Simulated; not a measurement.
Geometry optimisation, DFT LDA, scalar-relativistic, plane waves, PAW.

input.yaml

```yaml
crystal:
  lattice:
    - [7.53, 0.0, 0.0]
    - [-3.765, 6.521171, 0.0]
    - [0.0, 0.0, 11.0]
  atoms:
    - { symbol: B, position: [0.0, 0.0, 0.09090909] }
    - { symbol: "N", position: [0.22222222, 0.11111112, 0.09090909] }
    - { symbol: B, position: [1.0e-08, 0.33333335, 0.09090909] }
    - { symbol: "N", position: [0.22222223, 0.44444446, 0.09090909] }
    - { symbol: B, position: [1.0e-08, 0.6666667, 0.09090909] }
    - { symbol: "N", position: [0.22222224, 0.77777781, 0.09090909] }
    - { symbol: B, position: [0.33333333, 0.0, 0.09090909] }
    - { symbol: "N", position: [0.55555556, 0.11111112, 0.09090909] }
    - { symbol: B, position: [0.33333334, 0.33333335, 0.09090909] }
    - { symbol: "N", position: [0.55555557, 0.44444446, 0.09090909] }
    - { symbol: B, position: [0.33333335, 0.6666667, 0.09090909] }
    - { symbol: "N", position: [0.55555557, 0.77777781, 0.09090909] }
    - { symbol: B, position: [0.66666667, 0.0, 0.09090909] }
    - { symbol: "N", position: [0.88888889, 0.11111112, 0.09090909] }
    - { symbol: B, position: [0.66666667, 0.33333335, 0.09090909] }
    - { symbol: "N", position: [0.8888889, 0.44444446, 0.09090909] }
    - { symbol: B, position: [0.66666668, 0.6666667, 0.09090909] }
    - { symbol: "N", position: [0.88888891, 0.77777781, 0.09090909] }
    - { symbol: O, position: [0.61111111, 0.05555556, 0.21272727] }
    - { symbol: H, position: [0.7037037, -0.25925927, 0.18818182] }
    - { symbol: H, position: [0.7360409, 0.17979595, 0.24909091] }
basis:
  ecutwfc: 420.0
kpoints:
  mp_grid: { grid: [2, 2, 1] }
hamiltonian:
  xc: lda
scf:
  occupations: { method: gaussian, width: 0.05 }
  lower_state_search: "off"
relax:
  f_tol: 0.03
  max_steps: 60
  adjacent_minimum: "off"
output:
  write_density: true
  write_potential: true
  elf: true
  volumetric_format: npy
```

Launched with:

```bash
$ dft run input.yaml --threads 1 --pin off --max-ram 3072MiB --backend cpu --events-out ev --progress --plain --runs-dir out
```

Task: Where does it end, and by what steps?

Result: The run converged. Limits of this set-up: slab without dipole correction, no dispersion correction for a molecule that may bind weakly. After 13 steps the energy has fallen by 7.574 eV; H20 moved furthest, 1.26 Å. Parted: N8–O19, B17–H20. Joined: N12–H20.

```csv
step,energy less start (eV),largest force component (eV/Å),accepted
0,0.0000,7.958,yes
1,-2.0701,4.630,yes
2,-3.3434,1.944,yes
3,-3.9711,1.411,yes
4,-4.4345,1.499,yes
5,-4.8156,1.809,yes
6,-5.3122,1.647,yes
7,-5.9836,2.462,yes
8,-6.8244,2.130,yes
9,-7.1979,2.322,yes
10,-7.4651,1.164,yes
11,-7.5681,0.207,yes
12,-7.5731,0.089,yes
13,-7.5737,0.017,yes
```

```xyz
21
Lattice="7.5300 0.0000 0.0000 -3.7650 6.5212 0.0000 0.0000 0.0000 11.0000" Properties=species:S:1:pos:R:3
B 0.010 0.045 0.877
N 1.277 0.754 0.809
B -1.235 2.183 0.843
N 0.019 2.924 0.800
B -2.488 4.368 0.854
N -1.231 5.098 0.880
B 2.545 0.045 0.876
N 3.775 0.763 0.935
B 1.277 2.194 0.804
N 2.535 2.924 0.799
B -0.019 4.344 0.917
N 1.277 5.037 1.255
B 5.042 0.111 1.466
N 6.309 0.763 0.938
B 3.790 2.183 0.841
N 5.042 2.926 0.862
B 2.573 4.344 0.916
N 3.785 5.098 0.880
O 5.040 0.069 2.934
H 5.043 -1.617 2.301
H 5.053 0.936 3.365
```

Whether the end is a true minimum wasn't checked by a vibrational analysis.

Run time: 91 s on 1 thread of Arm Neoverse V2 (shared host), peak memory 0.6 GiB.
